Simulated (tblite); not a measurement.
All values are computed: GFN2-xTB (tblite) harmonic vibrations without scaling, gas phase. Errors from tens to a few hundred cm⁻¹ against measured bands are possible. Modes of hydrogen on silicon can be 10 to 20 % off. One conformer each. Thermal functions are those of the rigid rotor and harmonic oscillator, without mixing of conformers.

Question: Order these by their ideal-gas entropy at 298.15 K and 1 bar, highest first (J/(mol K)).
A. `CCc1ccc[nH]1`
B. `C(#C)[Si@H]1[Si@H]([SiH2][SiH2]1)OC`
C. `C(N([SiH3])C)[SiH2]NC(C)=O`
D. `C=Cc1ccc2cccn2c1`
E. `CCC1=CP=C(C#N)S1`

Answer: C (505.2), B (497.1), E (412.1), D (387.2), A (345.5).

| SMILES | atoms | mass (u) | symmetry number | modes under 300 cm⁻¹ | ZPE (kJ/mol) | S translation (J/(mol K)) | S rotation | S vibration | S | Cp |
| --- | --- | --- | --- | --- | --- | --- | --- | --- | --- | --- |
| CC(=O)N[SiH2]CN(C)[SiH3] | 23 | 162.06 | 1 | 11 | 456.0 | 172.3 | 128.7 | 204.2 | 505.2 | 214.9 |
| C#C[Si@@H]1[SiH2][SiH2][Si@@H]1OC | 18 | 173.98 | 1 | 12 | 285.0 | 173.2 | 128.3 | 195.6 | 497.1 | 221.1 |
| CCc1cpc(C#N)s1 | 15 | 155.00 | 1 | 6 | 273.5 | 171.8 | 125.2 | 115.1 | 412.1 | 148.8 |
| C=Cc1ccc2cccn2c1 | 20 | 143.07 | 1 | 5 | 413.9 | 170.8 | 124.2 | 92.2 | 387.2 | 158.5 |
| CCc1ccc[nH]1 | 16 | 95.07 | 1 | 3 | 358.2 | 165.7 | 113.5 | 66.3 | 345.5 | 115.6 |

Entropies and Cp are for 298.15 K and 1 bar.

Timing: 4 of the runs behind this (GFN2-xTB harmonic vibrations; inputs of 15 to 23 atoms) took 0.61 to 4.1 s of wall time each, on one thread of various Arm Neoverse and Intel Xeon processors. The hosts were shared with other jobs.
